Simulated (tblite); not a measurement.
Start geometry of `COC[C@]12C[C@@H]3[C@H](C1)[C@@H]32` from a force field or distance geometry (Å):
```
atom  x, y, z in Å
C1     3.143   -0.350    0.936
O2     1.733   -0.091    1.006
C3     1.113   -0.240   -0.253
C4    -0.359    0.052   -0.091
C5    -0.906    1.539    0.097
C6    -2.127    1.018   -0.592
C7    -2.367   -0.431   -0.310
C8    -1.333   -1.024    0.594
C9    -1.271   -0.024   -1.214
H10    3.317   -1.372    0.603
H11    3.560   -0.227    1.934
H12    3.611    0.364    0.263
H13    1.258   -1.253   -0.620
H14    1.558    0.467   -0.968
H15   -1.039    1.872    1.128
H16   -0.351    2.307   -0.451
H17   -2.700    1.676   -1.211
H18   -3.163   -1.057   -0.684
H19   -1.089   -2.074    0.397
H20   -1.496   -0.890    1.669
H21   -1.099   -0.244   -2.233
```

Question: What comes out of this run: GFN2-xTB geometry optimisation, gas phase (tblite)?

Answer: 
```
atom  x, y, z in Å
C1     3.107   -0.331    0.996
O2     1.725   -0.099    0.983
C3     1.151   -0.251   -0.297
C4    -0.330    0.015   -0.212
C5    -0.873    1.414    0.132
C6    -2.097    1.010   -0.666
C7    -2.345   -0.461   -0.380
C8    -1.267   -0.911    0.585
C9    -1.332   -0.048   -1.405
H10    3.345   -1.355    0.677
H11    3.438   -0.185    2.022
H12    3.637    0.369    0.338
H13    1.326   -1.274   -0.673
H14    1.617    0.452   -1.008
H15   -0.998    1.644    1.189
H16   -0.313    2.210   -0.356
H17   -2.868    1.662   -1.041
H18   -3.305   -0.923   -0.537
H19   -1.019   -1.963    0.457
H20   -1.392   -0.687    1.643
H21   -1.215   -0.271   -2.448
```

The energy falls by 23.9 kcal/mol over 49 L-BFGS steps, the largest force on an atom goes from 4.27 to 0.008 eV/Å, and the atoms move by 0.153 Å rms after alignment. The bond that changes most is C4–C9 (both ends sp3 carbon at a ring junction), which lengthens by 0.110 Å. Bonds longer at the end by more than 0.005 Å: 11 of 23; shorter: 6. Among the angles that change most is C5–C4–C8, from 111.5° to 102.5°. Among the dihedrals that turn most is H17–C6–C7–C8, from 179° to -159°. Rotational constants go from 4295, 1030, 958.5 to 4445, 1016, 974.3 MHz. The orientation of the end geometry is arbitrary; only internal coordinates are fixed.

Its GFN2-xTB frequencies are all real (lowest 54 cm⁻¹). The numbers are those of one conformer.

The numbers are calculated, not measured.
